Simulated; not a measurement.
Consider the silylene formation by 1,1-elimination: `C[SiH2][Si](F)(F)F` → `C[Si](F)(F)F` + `[SiH2]`.

Computed with an electronic-structure code on PBE0-D4/def2-TZVP structures; ΔE is electronic, products minus reactants. CBS: MP2 limit from def2 TZ/QZ plus the TZ coupled-cluster correction, frozen cores. This one scheme is used for every species. Functionals use def2-TZVPP. Each species was taken in one conformer, which may not be the lowest.

```json
{"level": "LDA (SPW92)", "ΔE (kcal/mol)": "59.0", "difference from CCSD(T)/CBS": "9.1"}
{"level": "CAM-B3LYP-D4", "ΔE (kcal/mol)": "50.9", "difference from CCSD(T)/CBS": "1.0"}
{"level": "PBE", "ΔE (kcal/mol)": "52.5", "difference from CCSD(T)/CBS": "2.6"}
{"level": "BLYP", "ΔE (kcal/mol)": "45.1", "difference from CCSD(T)/CBS": "-4.8"}
{"level": "PBE0", "ΔE (kcal/mol)": "53.1", "difference from CCSD(T)/CBS": "3.2"}
{"level": "RPA@PBE/def2-TZVPP", "ΔE (kcal/mol)": "43.8", "difference from CCSD(T)/CBS": "-6.1"}
{"level": "CCSD(T)/def2-SVP", "ΔE (kcal/mol)": "45.3", "difference from CCSD(T)/CBS": "-4.6"}
{"level": "CCSD/def2-TZVPP", "ΔE (kcal/mol)": "46.5", "difference from CCSD(T)/CBS": "-3.4"}
{"level": "MP2/CBS(def2)", "ΔE (kcal/mol)": "53.5", "difference from CCSD(T)/CBS": "3.6"}
{"level": "CCSD/CBS(def2)", "ΔE (kcal/mol)": "48.5", "difference from CCSD(T)/CBS": "-1.4"}
{"level": "CCSD(T)/CBS", "ΔE (kcal/mol)": "49.9", "difference from CCSD(T)/CBS": "0"}
```

Largest T1 diagnostic among the species: 0.014.

Leaving LDA and LC-ωPBE aside and taking each functional with its dispersion term where it has one, the values, not all of them listed here, spread over 7.1 kcal/mol, from ωB97M-V to r2SCAN-D4. LDA lies +6.5 kcal/mol from PBE without D4. From BLYP to BHLYP (50 % exact exchange), in def2-TZVPP and without D4, ΔE moves by +3.0 kcal/mol.

CCSD(T)/CBS has its own doubt, a few kJ/mol and more with outer-core shells, so smaller differences from it don't rank the levels.

Wall times of runs on species here (3 to 11 atoms): PBE0-D4/def2-TZVPP single point (3 runs), 0.25 to 4 s each; B3LYP-D4/def2-TZVPP single point (3 runs), 0.3 to 7.5 s each; r2SCAN-D4/def2-TZVPP single point (3 runs), 0.55 to 5.5 s each; B97M-V/def2-TZVPP single point (3 runs), 0.65 to 10 s each; PBE0-D4/def2-TZVP relaxation (3 runs), 1.3 to 42 s each; PBE0-D4/def2-TZVP vibrational analysis (3 runs), 0.9 s to 4.8 min each. They ran on 2 to 4 threads (processor not recorded). The program was a development build.
